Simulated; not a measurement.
Reactions of C4H7Al, SMILES `C#[C][AlH][CH2]C`.

Isolated molecules relaxed with PBE0-D4/def2-TZVP; ΔE leaves out vibrations. CCSD(T)/CBS is the MP2 limit (def2-TZVPP, def2-QZVPP) plus CCSD(T) − MP2 in def2-TZVPP, frozen cores. This one scheme is used for every species. Functionals use def2-TZVPP. Elements past krypton have def2 core potentials. For Br, Ge, Zr outer-core shells are correlated without core-valence functions, which leaves a few kJ/mol of doubt a bond. Scalar relativity is left out up to krypton. One conformer a species, not always the lowest.

```json
{"reaction": "`C#[C][AlH][CH2]C` + `FB(F)Cl` → `C#[C][AlH][F]` + `CCB(F)Cl`", "CCSD(T)/CBS(def2) (eV)": "-0.78"}
{"reaction": "`C#[C][AlH][CH2]C` + H–F → `C#[C][AlH][F]` + `CC`", "CCSD(T)/CBS(def2) (eV)": "-2.08"}
{"reaction": "`C#[C][AlH][CH2]C` + `CB(Cl)Cl` → `C[CH2][AlH][CH3]` + `C#CB(Cl)Cl`", "CCSD(T)/CBS(def2) (eV)": "?"}
{"reaction": "`C#[C][AlH][CH2]C` + `[F][Zr]([Cl])([Cl])[Br]` → `C[CH2][AlH][Br]` + `C#[C][Zr]([F])([Cl])[Cl]`", "CCSD(T)/CBS(def2) (eV)": "0.26"}
{"reaction": "`C#[C][AlH][CH2]C` → `C#[C][AlH2]` + `C=C`", "CCSD(T)/CBS(def2) (eV)": "?"}
{"reaction": "`C#[C][AlH][CH2]C` + `O[SiH3]` → `C#CO[SiH3]` + `C[CH2][AlH2]`", "CCSD(T)/CBS(def2) (eV)": "?"}
{"reaction": "`C#[C][AlH][CH2]C` + CH₄ → `C#[C][AlH][CH3]` + `CC`", "CCSD(T)/CBS(def2) (eV)": "-0.09"}
{"reaction": "`C#[C][AlH][CH2]C` + GeH₄ → `C#[C][AlH][GeH3]` + `CC`", "CCSD(T)/CBS(def2) (eV)": "-0.43"}
{"reaction": "`C#[C][AlH][CH2]C` + `CC(N)N` → `CNC(C)N` + `C#[C][AlH][CH3]`", "CCSD(T)/CBS(def2) (eV)": "0.13"}
{"reaction": "`C#[C][AlH][CH2]C` + `O[CH](Cl)[GeH3]` → `C#[C][AlH][GeH3]` + `CCC(O)Cl`", "CCSD(T)/CBS(def2) (eV)": "-0.54"}
```

Task: Fill in the missing values. (An estimate is asked.)

Result: Computed: `C#[C][AlH][CH2]C` + `CB(Cl)Cl` → `C[CH2][AlH][CH3]` + `C#CB(Cl)Cl`: +0.41 eV; `C#[C][AlH][CH2]C` → `C#[C][AlH2]` + `C=C`: +1.41 eV; `C#[C][AlH][CH2]C` + `O[SiH3]` → `C#CO[SiH3]` + `C[CH2][AlH2]`: +1.74 eV.

Largest T1 diagnostic: 0.016, for `C#[C][Zr]([F])([Cl])[Cl]`.

Wall-clock times of runs on species here (2 to 15 atoms): PBE0-D4/def2-TZVPP single point (25 runs), 0.15 to 4.5 s each; MP2/def2-QZVPP single point (19 runs), 4.3 to 49 s each; PBE0-D4/def2-TZVP relaxation (25 runs), 0.76 to 51 s each; PBE0-D4/def2-TZVP vibrational analysis (24 runs), 1.2 s to 4.3 min each. They ran on 2 to 4 threads of various AMD EPYC, Arm Neoverse and Intel Xeon processors (where recorded). Some hosts were shared, so the times are rough. The program was a development build.
